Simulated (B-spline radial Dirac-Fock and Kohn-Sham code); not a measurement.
**Relativistic shifts of the levels of Am⁴³⁺**

System: the Am⁴³⁺ ion in the configuration 1s2 2s2 2p6 3s2 3p6 3d10 4s2 4p6 4d10 4f6.

Both columns are ΔSCF binding energies of the configuration average from a radial atomic solver: non-relativistic Hartree-Fock with a point nucleus, and Dirac-Fock with a finite nucleus and the Coulomb interaction alone, averaged over the two j levels with weights 2j+1.

```
shell  Hartree-Fock (eV)  Dirac-Fock (eV)  shift (eV)  shift (%)
   1s           109796.6         127626.1   +17829.46     +16.24
   2s            20781.9          25749.9    +4967.98     +23.91
   2p            20159.6          21893.5    +1733.83      +8.60
   3s             6633.8           7949.9    +1316.10     +19.84
   3p             6331.9           6852.8     +520.94      +8.23
   3d             5777.2           5769.6       -7.67      -0.13
   4s             2854.1           3269.5     +415.33     +14.55
   4p             2710.7           2881.6     +170.92      +6.31
   4d             2447.4           2459.0      +11.64      +0.48
   4f             2115.8           2089.3      -26.49      -1.25
```

Relativity binds 1s, 2s, 2p, 3s, 3p, 4s, 4p, 4d more strongly, among those listed most of all 2s in relative terms, and 3d, 4f more weakly, because the contracted s and p shells screen the nucleus better.

Values without a named source are computed, but for edge energies of neutral atoms, which are taken from tables.
